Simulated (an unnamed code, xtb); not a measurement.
One start relaxed at several levels (xtb for GFN2-xTB, else the unnamed code in def2-TZVP; the unnamed code runs restricted): CH6F2Si2 (intended: SMILES FC[Si@H](F)[SiH3]), positions of C2 and F4 exchanged.

```xyz
11

F      0.0101    -0.1628     2.2396
C      1.9703    -1.1030    -0.1566
Si     0.3452    -0.6989    -0.3529
F     -0.5605    -0.9523     1.2598
Si     0.1789     1.4402    -0.9725
H     -1.6263    -0.6720     1.1328
H     -0.4915    -2.0186     1.5579
H     -0.2521    -1.5546    -1.3886
H      0.8905     1.6384    -2.2438
H     -1.2394     1.7890    -1.1408
H      0.7749     2.2946     0.0652
```
Charge 0, spin multiplicity 1.

Bonds are judged by distance (1.2 times the sum of covalent radii, 1.32 for bridging hydrogen, 1.5 where pieces are held stiffly; atoms across a flat four-ring of two O, N, S or halogen bridges, and doubly bridged s-block atoms, are not joined).

| level | first stationary point | lowering from it (kcal/mol) | final structure | point group | C–Si bonds (Å) | F–Si bonds (Å) | C–H bonds (Å) | lowest mode (cm⁻¹) | rough cost (core-s, shared machine) |
|---|---|---|---|---|---|---|---|---|---|
| GFN2-xTB | minimum of the loosely bound pieces | 0.0 | complex of CH5FSi2 + FH (closest contact F···H 1.8 Å), F.F/[SiH]=C/[SiH3] | C1 | 1.752 to 1.873 | 1.641 | 1.086 | 21 | - |
| PBE | minimum of the loosely bound pieces | 0.0 | complex of CH5FSi2 + FH (closest contact F···H 1.8 Å), C=[Si](F)[SiH3].F | Cs | 1.706 | 1.646 | 1.090 to 1.092 | 27 | 800 |
| PBE0 | very flat minimum (lowest mode 16 cm⁻¹; its symmetry is not resolved) | 0.0 | ___ | Cs | ___ | ___ | 1.086 | 16 | 1000 |

Problem. Estimate the withheld PBE0 entries.

Solution. 
- PBE0, final structure: complex of CH5FSi2 + FH (closest contact F···H 1.9 Å), F.F/[SiH]=C/[SiH3]
- PBE0, C–Si bonds (Å): 1.683 to 1.840
- PBE0, F–Si bonds (Å): 1.605

Distances between the pieces and their soft modes are only loosely converged.
GFN2-xTB: Another start of this set ends 57.7 kcal/mol lower at this level (CH3FSi + FH3Si, closest contact F···H 2.75 Å; C1).
PBE: Another start of this set ends 19.8 kcal/mol lower at this level (the intended structure, SMILES FC[Si@H](F)[SiH3]; C1).
PBE0: Another start of this set ends 22.1 kcal/mol lower at this level (the intended structure, SMILES FC[Si@H](F)[SiH3]; C1).
